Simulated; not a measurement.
Reactions of `C[Se][SiH2]F`.

Isolated molecules relaxed with PBE0-D4/def2-TZVP; ΔE leaves out vibrations. CBS: MP2 limit from def2 TZ/QZ plus the TZ coupled-cluster correction, frozen cores. This one scheme is used for every species. DFT in def2-TZVPP. Open shells (•) are unrestricted, without spin–orbit coupling. For Se, Ti outer-core shells are correlated without core-valence functions, which leaves a few kJ/mol of doubt a bond. Scalar relativity is left out up to krypton. One conformer a species, not always the lowest.

```tsv
reaction	ωB97M-V (eV)	r2SCAN-D4 (eV)	CCSD/CBS(def2) (eV)	CCSD(T)/CBS(def2) (eV)
`C[Se][SiH2]F` + PH₃ → `C[Se]P` + `F[SiH3]`	0.42	0.42	0.42	0.41
`C[Se][SiH2]F` + `O[SiH2]C[SiH](O)O` → `O[SiH](O)C[SiH2]F` + `C[Se][SiH2]O`	-0.10	-0.10	-0.10	-0.09
`C[Se][SiH2]F` + `C[Se][Ti]([Cl])([Cl])[Cl]` → `C[Se][Ti]([Cl])([Cl])[Se]C` + `F[SiH2]Cl`	-0.01	-0.01	-0.04	-0.10
`C[Se][SiH2]F` → `C[SiH](F)[SeH]`	-0.74	-0.75	-0.71	-0.70
`C[Se][SiH2]F` + `NC(N)O` → `COC(N)N` + `F[SiH2][SeH]`	0.22	0.23	0.27	0.27
`C[Se][SiH2]F` + `BBC` → `BB(C)[SiH2]F` + `C[SeH]`	0.69	0.63	0.73	0.72
`C[Se][SiH2]F` + `C[SeH]` → `C[Se][Se]C` + `F[SiH3]`	0.37	0.35	0.38	0.36
`C[Se][SiH2]F` + `[OH]`• → `C[Se][SiH]F`• + H₂O	-1.27	-1.39	-1.28	-1.36
`C[Se][SiH2]F` + NH₃ → `C[Se][SiH2]N` + H–F	0.77	0.79	0.76	0.74
`C[Se][SiH2]F` + H₂O → `C[Se][SiH2]O` + H–F	0.38	0.39	0.39	0.37
```

Largest T1 diagnostic: 0.025, for `C[Se][Ti]([Cl])([Cl])[Cl]`.

Wall-clock times of runs on species here: PBE0-D4/def2-TZVP vibrational analysis (19 runs), 0.8 s to 4 min each. They ran on 2 to 4 threads of various AMD EPYC, Arm Neoverse and Intel Xeon processors (where recorded), plus one NVIDIA H100 GPU for 2 of the runs. Some shared hosts and GPUs; development build.
